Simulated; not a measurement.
Compare A (`[SiH3]/C=C1\C[Se]1`) with its isomer B (`CC1=C([SiH3])[Se]1`).

Computed with an electronic-structure code on PBE0-D4/def2-TZVP structures; ΔE is electronic, products minus reactants. CBS: MP2 limit from def2 TZ/QZ plus the TZ coupled-cluster correction, frozen cores. Functionals use def2-TZVPP. B3LYP here is the variant with VWN-RPA as its local correlation; programs differ in this. For Se outer-core shells are correlated without core-valence functions, which leaves a few kJ/mol of doubt a bond. Scalar relativity is left out up to krypton.

Q: Which isomer does CCSD(T)/CBS put lower? Give the gap. (Estimate.)

A: The calculation gave: A, by 35.1 kJ/mol.

Q: Give E(B) − E(A) in kJ/mol with B2PLYP, ωB97M-V, r2SCAN-D4, B3LYP-D4, CCSD(T)/def2-TZVPP, CCSD/def2-TZVPP, HF/def2-TZVPP. (Best estimate.)

A: The calculation gave: B2PLYP 33.6, ωB97M-V 35.0, r2SCAN-D4 43.3, B3LYP-D4 35.3, CCSD(T)/def2-TZVPP 37.0, CCSD/def2-TZVPP 36.5, HF/def2-TZVPP 26.2. None reverses the order clearly.

Largest T1 diagnostic: 0.012.

In def2-TZVPP, CCSD(T) changes the Hartree–Fock value by +10.7 kJ/mol (the triples alone add +0.4 kJ/mol) and MP2 changes it by +7.8 kJ/mol.

Wall-clock times of runs on species here (11 atoms): PBE0-D4/def2-TZVPP single point (2 runs), 1.6 to 3.1 s each; CCSD(T)/def2-TZVPP single point (2 runs), 82 s to 2.5 min each. They ran on 4 threads of AMD EPYC 9B45 or Intel Xeon Platinum 8488C. The hosts were shared with other jobs. The program was a development build.
